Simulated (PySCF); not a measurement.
## How methods differ on the ionisation energy of Po⁷⁸⁺

Po⁷⁸⁺ [He] 2s2 2p2 [2p1/2^2, M_J = 0] → Po⁷⁹⁺ [He] 2s2 2p1 [2p1/2^1, M_J = 1/2], as a difference of total energies. Calculation: PySCF 2.14, in an uncontracted even-tempered set (16 s from 71 bohr⁻², ratio 2.4; 13 p from 92 bohr⁻², ratio 2.4; 5 d from 300 bohr⁻², ratio 2.6; 4 f from 450 bohr⁻², ratio 2.6); the two-component X2C-1e Hamiltonian. Correlated levels: nothing frozen; the 22 highest virtual spinors dropped. "Screened" scales the spin-orbit matrix elements by Boettger's factors to mimic the two-electron term; Breit and QED terms are absent.

```csv
method,ionisation energy (eV)
GHF (spin-free),23056.1
GMP2 (spin-free),23056.5
GHF (screened spin-orbit),24904.2
GMP2 (screened spin-orbit),24906.4
```

Q: How much does correlation contribute at GMP2 (screened spin-orbit)?

A: 24906.4 − (24904.2) = 2.2 eV, measured against GHF (screened spin-orbit).

For this ion Breit and QED terms and the two-electron picture change, all absent here, outweigh the correlation shift from GHF to GMP2.

The spin-free rows relax to the high-spin LS determinant and lack the spin-orbit shift.

The labels give the starting determinants; with spin-orbit coupling the two ends relaxed to ⟨J²⟩ = 0.00, ⟨L²⟩ = 1.33, ⟨S²⟩ = 1.33 and ⟨J²⟩ = 0.75, ⟨L²⟩ = 2.00, ⟨S²⟩ = 0.75.

For comparison: 24860 ± 120 eV (theoretical estimate listed by NIST; NIST Atomic Spectra Database, ionization energies).
